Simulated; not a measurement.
Values are calculated unless marked as measured or tabulated.
Valence configurations of Po2+. Level of theory: non-relativistic Kohn-Sham, BLYP, spin-polarised, spherical densities, point nucleus; open shells are filled with parallel spins first (spin-orbit coupling, left out, can overturn this in heavy ions); relativity is left out, which matters for an element this heavy (a radial shooting solver on a logarithmic mesh with Libxc functionals). Energies are relative to [Hg] 6p2; eigenvalues in eV for spin up.

valence                    E (eV)  moment (Bohr magnetons)    e(4f)    e(5d)    e(6p)    e(6s)
[Hg] 6p2                    0.000                        2  -213.45  -55.240  -21.387  -29.824
[Xe] 4f13 5d10 6s2 6p3     201.90                        4  -236.74  -62.853  -23.304  -32.365
[Xe] 4f14 5d10 6s1 6p3      6.707                        4  -214.40  -56.227  -22.234  -30.807
[Xe] 4f14 5d9 6s2 6p3      35.152                        4  -220.75  -60.941  -23.133  -32.126
[Xe] 4f14 5d8 6s2 6p4      75.325                        4  -228.24  -66.655  -24.478  -34.007
[Xe] 4f13 5d9 6s2 6p4      244.43                        4  -244.36  -68.686  -24.655  -34.255
[Xe] 4f14 5d9.5 6s1 6p3.5  25.009                        4  -218.13  -59.113  -22.938  -31.795
[Xe] 4f12 5d10 6s2 6p4     425.80                        4  -260.77  -70.706  -24.823  -34.491

NIST lists [Hg] 6p2 as the ground configuration; this level of theory agrees among the configurations tried. The energies are those of spherical high-spin densities, not of single terms. Relativity is left out, which favours d and f over s occupation in heavy atoms.

Timing: 8 timed runs behind this needed 0.32 to 0.34 s of wall time each (median 0.33 s), on one thread (processor not recorded).
